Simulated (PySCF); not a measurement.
## Distorted geometries of [Ac(NH3)]3+

[Ac(NH3)]3+ (singlet). PySCF 2.14.0, RKS B3LYP, Ac Stuttgart RSC 1997 with ECP60, N def2-SVP, H def2-SVP; non-relativistic Hamiltonian with scalar-relativistic core potentials where named; density fitting; no spin-orbit coupling. Relaxed geometry:

```xyz
5

Ac    0.0000    0.0000   -0.1484
N     0.0000    0.0000    2.4225
H     0.9376    0.0000    2.8813
H    -0.4688    0.8120    2.8813
H    -0.4688   -0.8120    2.8813
```

Order these distorted geometries by energy above the relaxed one, lowest first.
A.
```xyz
5

Ac    0.0761    0.1467   -0.3000
N     0.0874    0.0087    2.3629
H     0.8471   -0.1252    2.9455
H    -0.4495    0.8495    2.9891
H    -0.5611   -0.8797    2.9205
```
B.
```xyz
5

Ac   -0.1918   -0.0797   -0.1443
N     0.2875    0.1455    2.4448
H     0.9195   -0.0627    2.8877
H    -0.3637    1.0028    2.7338
H    -0.6516   -1.0059    2.9960
```
C.
```xyz
5

Ac   -0.0213    0.0218   -0.2165
N     0.0553    0.0247    2.4574
H     0.9033    0.0317    2.8645
H    -0.4487    0.7475    2.8946
H    -0.4886   -0.8256    2.9181
```

C (0.45 eV), A (1.01 eV), B (4.55 eV).

Which forces (eV/Å) act in the one that lies 4.55 eV up?


```
Ac    0.54   0.04   0.63
N   -22.66   3.23 -12.32
H    17.16  -4.68  12.41
H     2.28  -1.83   0.49
H     2.68   3.24  -1.20
```
Forces carry noise of the integration grid, about 0.01 to 0.03 eV/Å.

Timing: 5 timed runs behind this (inputs of 5 atoms) took 5.1 to 47 s of wall time each (median 5.2 s), on 2 threads of Arm Neoverse V1. The hosts were shared, so the times are rough.
